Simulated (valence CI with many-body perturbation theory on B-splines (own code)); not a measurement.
## Ra24+: magnetic and hyperfine properties of the levels

Calculated by configuration interaction combined with many-body perturbation theory (CI+MBPT): four valence electrons over a frozen Dirac-Fock core [Kr] 4d10 4f14, a basis of 11 s, 11 p, 10 d, 8 f, 5 g, 2 h functions for each j, with the one-electron correlation potential Σ1 (screened to all orders), the two-electron term Σ2, the three-electron term Σ3, Breit, model QED; selected single and double excitations, second order for the rest, scaled by the run's own slope (own B-spline code, finite nucleus).

No measured levels were compared; by estimate levels hold to about 250 cm⁻¹ or 0.2 % of their energy and the worst to 1 %, as in measured heavy ions of charge 2 to 7. The list stops below the first excitations out of the core.

A/g_I is the dipole constant over the nuclear g factor μ/I (μ in nuclear magnetons, uniformly magnetised nucleus), B/Q the quadrupole constant per barn. Both hold the static response of the core; the bare values leave it out. Large factors of s and p1/2 electrons are usually good to 5 to 10 %; those of open d and f shells near neutrality can be off by tens of per cent, and small factors of p3/2, d and f electrons come from cancelling terms and can be off by a factor of two or in sign, in half-filled shells by more. B is blank for J = 1/2, where it vanishes, and for nearly pure S terms. Energies count from the lowest level. Levels with J = 0 are left out.

Levels are named by their leading jj configuration (3d3/2^4 stands for four electrons in 3d with j = 3/2), which in mixed levels can hold well under half, so a name can repeat and another be missing.

```json
{"Level": "(5s^2 5p1/2 5p3/2) J=1", "E (cm⁻¹)": "384460", "g": "1.499", "A/g_I (MHz)": "-44100", "A/g_I bare": "-43600", "B/Q (MHz/b)": "25400", "B/Q bare": "23900"}
{"Level": "(5s^2 5p1/2 5p3/2) J=2", "E (cm⁻¹)": "403560", "g": "1.181", "A/g_I (MHz)": "90000", "A/g_I bare": "85400", "B/Q (MHz/b)": "43400", "B/Q bare": "40900"}
{"Level": "(5s^2 5p3/2^2) J=2", "E (cm⁻¹)": "803070", "g": "1.316", "A/g_I (MHz)": "23700", "A/g_I bare": "21700", "B/Q (MHz/b)": "7090", "B/Q bare": "6720"}
{"Level": "(5s 5p1/2^2 5p3/2) J=2", "E (cm⁻¹)": "848180", "g": "1.574", "A/g_I (MHz)": "240000", "A/g_I bare": "228000", "B/Q (MHz/b)": "44500", "B/Q bare": "41800"}
{"Level": "(5s 5p1/2^2 5p3/2) J=1", "E (cm⁻¹)": "910890", "g": "1.069", "A/g_I (MHz)": "-188000", "A/g_I bare": "-181000", "B/Q (MHz/b)": "34400", "B/Q bare": "32500"}
```

A run of the calculation behind this took 95 s of wall time on one thread of Arm Neoverse V2. The host was shared with other jobs.
